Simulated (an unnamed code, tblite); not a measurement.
Cost and result up the ladder for SnHMe2(OAc) (C4H10O2Sn) (17 atoms). Total charge 0; singlet. Geometry: PBE-D4/def2-SVP.

Cartesian coordinates in Å:
```
Sn -0.194 -0.796 0.856
H -0.631 -2.416 0.437
C 1.494 -0.770 2.217
H 1.806 0.276 2.400
H 2.341 -1.329 1.776
H 1.212 -1.239 3.180
C -1.767 0.531 1.503
H -2.651 0.391 0.854
H -1.405 1.574 1.411
H -2.025 0.330 2.562
O 0.856 0.082 -0.780
C -0.042 0.150 -1.741
C 0.448 0.752 -3.039
O -1.203 -0.255 -1.575
H -0.360 0.757 -3.790
H 1.316 0.175 -3.415
H 0.804 1.786 -2.858
```

The unnamed code on 2 threads of AMD EPYC 7R13 on a shared host and a share (18 GiB) of an NVIDIA H100 80GB HBM3; xTB runs through tblite. Times are rough, summed over both states, and most runs start from the orbitals of an earlier one. PBE0-D4/def2-TZVP serves as the yardstick here, not as an exact answer. The other state is a triplet.

In the def2 sets Sn takes a core potential; there is no spin–orbit coupling. The xTB rows come from tblite. HOMO above LUMO, or a gap near zero within one spin, warns that the state may not be the lowest or that an electron is smeared out.

xTB has no spin-polarisation term.

```json
{"level": "PBE-D4/def2-TZVP", "functions": "296", "vertical triplet (eV)": "5.29", "difference from PBE0-D4/def2-TZVP (eV)": "-0.08", "remarks": "gap within one spin near zero (triplet)"}
{"level": "GFN1-xTB", "functions": "53", "vertical triplet (eV)": "5.21", "difference from PBE0-D4/def2-TZVP (eV)": "-0.16", "remarks": "–"}
{"level": "GFN2-xTB", "functions": "43", "vertical triplet (eV)": "4.70", "difference from PBE0-D4/def2-TZVP (eV)": "-0.67", "remarks": "–"}
{"level": "PBE0-D4/def2-TZVP (with forces)", "functions": "296", "vertical triplet (eV)": "5.37", "difference from PBE0-D4/def2-TZVP (eV)": "0.00", "remarks": "–"}
{"level": "r2SCAN-D4/def2-TZVP", "functions": "296", "vertical triplet (eV)": "5.28", "difference from PBE0-D4/def2-TZVP (eV)": "-0.09", "remarks": "–"}
```

Task: Estimate how long each takes.

Result: r2SCAN-D4/def2-TZVP 18 s; PBE-D4/def2-TZVP 20 s; PBE0-D4/def2-TZVP (with forces) 25 s. On shared hardware such times vary by a factor of up to 3.
